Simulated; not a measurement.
Isolated molecules relaxed with PBE0-D4/def2-TZVP; ΔE leaves out vibrations. CCSD(T)/CBS is the MP2 limit (def2-TZVPP, def2-QZVPP) plus CCSD(T) − MP2 in def2-TZVPP, frozen cores. This one scheme is used for every species. Functionals use def2-TZVPP. For Se outer-core shells are correlated without core-valence functions, which leaves a few kJ/mol of doubt a bond. Scalar relativity is left out up to krypton. One conformer a species, not always the lowest. Close contacts that the SMILES don't draw, and that count in the energies: Se···Al 2.70 Å in `[AlH2][CH2][SiH2][SeH]`.

Consider the ligand exchange at the Si–C bond: `[AlH2][CH2][SiH2][SeH]` + CH₃OH → `CO[SiH2][SeH]` + `[CH3][AlH2]`.

```json
{"level": "RPA@PBE/def2-TZVPP", "ΔE (kJ/mol)": "-41.9"}
{"level": "MP2/def2-TZVPP", "ΔE (kJ/mol)": "-39.6"}
```

(1) What does CCSD(T)/CBS give? (Estimate.)

Largest T1 diagnostic among the species: 0.010.

## Answers

(1) The calculation gave: -39.2 kJ/mol. The listed levels differ from it by -2.7, -0.4 kJ/mol.

Leaving LDA and LC-ωPBE aside and taking each functional with its dispersion term where it has one, the values, not all of them listed here, spread over 30.1 kJ/mol, from CAM-B3LYP-D4 to PBE-D4. LDA lies +10.3 kJ/mol from PBE without D4. In def2-TZVPP, CCSD(T) changes the Hartree–Fock value by +37.2 kJ/mol (the triples alone add +5.5 kJ/mol) and MP2 changes it by +38.4 kJ/mol.

CCSD(T)/CBS has its own doubt, a few kJ/mol and more with outer-core shells, so smaller differences from it don't rank the levels.

Wall-clock times of runs on species here (6 to 11 atoms): PBE-D4/def2-TZVPP single point (4 runs), 1.3 to 2.3 s each on 2 to 4 threads; B3LYP-D4/def2-TZVPP single point (4 runs), 1.6 to 4.9 s each on 2 to 4 threads; MP2/def2-QZVPP single point (2 runs), 20 to 21 s each on 4 threads; CCSD(T)/def2-QZVPP single point (2 runs), 87 s to 6.2 min each on 2 threads. They ran on AMD EPYC 7R13 or Arm Neoverse V1 (where recorded). Some hosts were shared, and the program was a development build.
